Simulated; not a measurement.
Consider the redistribution: `COB(O)Cl` + `[F][SbH][SiH3]` → `OB([SiH3])Cl` + `C[O][SbH][F]`.

Calculated with an electronic-structure code (gas phase, PBE0-D4/def2-TZVP geometries, no zero-point term in ΔE). CCSD(T)/CBS is the MP2 limit (def2-TZVPP, def2-QZVPP) plus CCSD(T) − MP2 in def2-TZVPP, frozen cores. This one scheme is used for every species. def2 core potentials past Kr. For Sb outer-core shells are correlated without core-valence functions, which leaves a few kJ/mol of doubt a bond. One conformer a species, not always the lowest.

`COB(O)Cl`:

```xyz
9

C     0.327    0.242    1.305
O    -0.538    0.111    0.192
B    -0.115   -0.213   -1.048
O    -0.997   -0.322   -2.068
Cl    1.592   -0.512   -1.408
H    -0.289    0.506    2.163
H     1.067    1.026    1.134
H     0.848   -0.696    1.507
H    -1.896   -0.142   -1.778
```

`[F][SbH][SiH3]`:

Z-matrix (Å, degrees):
```
Si
Sb 1 2.591
H 1 1.489 2 107.7
H 1 1.484 2 110.8 3 -120.2
H 1 1.486 2 109.7 3 118.3
F 2 1.930 1 93.9 3 164.8
H 2 1.717 1 89.3 3 70.6
```

`OB([SiH3])Cl`:

Cartesian coordinates in Å:
```
O -1.157 1.366 0.475
B -0.023 0.801 0.029
Si 0.189 -1.206 -0.104
Cl 1.332 1.846 -0.457
H -1.134 2.330 0.492
H -1.035 -1.927 0.334
H 1.335 -1.635 0.743
H 0.493 -1.575 -1.513
```

`C[O][SbH][F]`:

```xyz
8

C     0.720   -0.726    0.333
O     0.742    0.142   -0.783
Sb   -0.665    1.440   -1.064
F    -2.141    0.215   -0.987
H    -0.111   -1.435    0.272
H     1.658   -1.285    0.338
H     0.636   -0.171    1.275
H    -0.839    1.819    0.616
```

| species | CCSD(T)/CBS(def2) energy (Eh) |
| --- | --- |
| `COB(O)Cl` | -675.52166 |
| `[F][SbH][SiH3]` | -631.30007 |
| `OB([SiH3])Cl` | -851.31256 |
| `C[O][SbH][F]` | -455.46005 |

(1) Work out ΔE.

Largest T1 diagnostic among the species: 0.015.

## Answers

(1) ΔE = (-851.31256) + (-455.46005) − (-675.52166) − (-631.30007) = 0.04912 Eh = +1.34 eV.

From PBE to PBE0 (25 % exact exchange), in def2-TZVPP and without D4, ΔE moves by +0.12 eV. In def2-TZVPP, CCSD(T) changes the Hartree–Fock value by −0.18 eV (the triples alone add −0.04 eV) and MP2 changes it by −0.17 eV.

Wall times of runs on species here (7 to 9 atoms): PBE0-D4/def2-TZVPP single point (4 runs), 1.4 to 4.3 s each on 2 to 4 threads; CCSD(T)/def2-QZVPP single point, 23 s on one NVIDIA H100 GPU, with 2 threads; PBE0-D4/def2-TZVP relaxation (4 runs), 15 to 45 s each on 2 to 4 threads, plus one NVIDIA H100 GPU for one of the runs; PBE0-D4/def2-TZVP vibrational analysis (3 runs), 48 s to 1.8 min each on 2 to 4 threads. They ran on AMD EPYC 7R13 or Arm Neoverse V2 (where recorded). Some hosts and some GPUs were shared, and the program was a development build.
